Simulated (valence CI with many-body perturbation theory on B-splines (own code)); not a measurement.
Values are calculated unless marked as measured or tabulated.
Db XCIII: what the settings do

Method: relativistic CI+MBPT: three valence electrons over a frozen Dirac-Fock core [Ne], a basis of 6 s, 6 p, 5 d, 3 f, 1 g functions for each j, with the one-electron correlation potential Σ1, the two-electron term Σ2, the three-electron term Σ3, Breit, model QED; selected CI, second order for the rest, scaled by the run's own slope (own B-spline code, finite nucleus).

No measured spectrum was set against this ion. As an estimate, large intervals hold to a few tenths of a per cent, small ones and those within an open d or f shell to about a per cent.

The reference run has the lowest level (3s^2 3p1/2) J=1/2 and an ionisation energy of 16401.9 eV. Its largest variational space holds 2878 state functions.

Levels are named by their leading jj configuration (3d3/2^4 stands for four electrons in 3d with j = 3/2), which in mixed levels can hold well under half, so a name can repeat and another be missing. Letters in brackets count levels of one name in rising energy.

```
                     Level  Reference (cm⁻¹)  Shift (cm⁻¹)
        (3s 3p1/2^2) J=1/2           2453580         +4645
        (3s^2 3p3/2) J=3/2          17009700         -6682
(3s 3p1/2 3p3/2) J=3/2 [a]          19037400         -5419
    (3s 3p1/2 3p3/2) J=5/2          19278700         -3392
(3s 3p1/2 3p3/2) J=3/2 [b]          19452000         -2309
    (3s 3p1/2 3p3/2) J=1/2          19663300         +1236
        (3s^2 3d3/2) J=3/2          20066400         +4471
(3s 3p1/2 3d3/2) J=3/2 [a]          21663600          -246
    (3s 3p1/2 3d3/2) J=5/2          21924300         +2084
     (3p1/2^2 3p3/2) J=3/2          21957200         +3592
    (3s 3p1/2 3d3/2) J=1/2          22303400         +6754
(3s 3p1/2 3d3/2) J=3/2 [b]          22497500         +8815
```

The ionisation energy moves by -1.7 eV.

Question: Which of these changes was made?
A. scale of Σ1 1 → 0; scale of Σ2 1 → 0; three-electron term on → off; highest l in the core sums 6 → 3
B. selection threshold (hartree) 2e-08 → 1e-06
C. Davidson tolerance 2e-05 → 0.001

Answer: A. scale of Σ1 1 → 0; scale of Σ2 1 → 0; three-electron term on → off; highest l in the core sums 6 → 3.

Timing: 4 timed runs behind this needed 7 to 8.9 s of wall time each, on one thread of Arm Neoverse V1. The hosts were shared with other jobs, which can slow a run.
